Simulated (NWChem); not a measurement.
C$_{3}$H$_{12}$AlN; SMILES of its parts CN(C)C.[AlH3]

```xyz
17

Al     0.0000     0.0000    -1.6893
H      0.8678     1.3395    -1.9581
H      0.7262    -1.4213    -1.9581
H     -1.5940     0.0818    -1.9581
C      1.4012    -0.0709     0.8764
N      0.0000     0.0000     0.4071
C     -0.7620    -1.1780     0.8764
C     -0.6392     1.2489     0.8764
H      1.4478    -0.0726     1.9884
H      1.9617     0.7997     0.4864
H      1.8706    -0.9943     0.4873
H     -1.7963    -1.1228     0.4873
H     -0.7868    -1.2175     1.9884
H     -0.2883    -2.0988     0.4864
H     -0.6610     1.2901     1.9884
H     -0.0742     2.1171     0.4873
H     -1.6734     1.2991     0.4864
```
Atoms are numbered in this order, from 1.

Results from NWChem. Pople sets run with spherical d functions. Geometry: optimised at PBE-D3(BJ)/def2-SVP. Atomic charges in e: unrestrained fits to the electrostatic potential beside Mulliken populations; buried atoms are poorly determined by the fit.

**Question.** Estimate the computed values for Hartree-Fock/6-31G*. Quantities: ESP Al1; Mulliken Al1; ESP C5; Mulliken C5; ESP N6; Mulliken N6; ESP C7; Mulliken C7; ESP C8; Mulliken C8; relative RMS misfit of the potential (%).

**Answer.** 
| Property | Value |
|---|---|
| ESP Al1 | 0.50 |
| Mulliken Al1 | 0.56 |
| ESP C5 | -0.14 |
| Mulliken C5 | -0.31 |
| ESP N6 | 0.38 |
| Mulliken N6 | -0.70 |
| ESP C7 | -0.14 |
| Mulliken C7 | -0.31 |
| ESP C8 | -0.13 |
| Mulliken C8 | -0.31 |
| relative RMS misfit of the potential (%) | 21 |
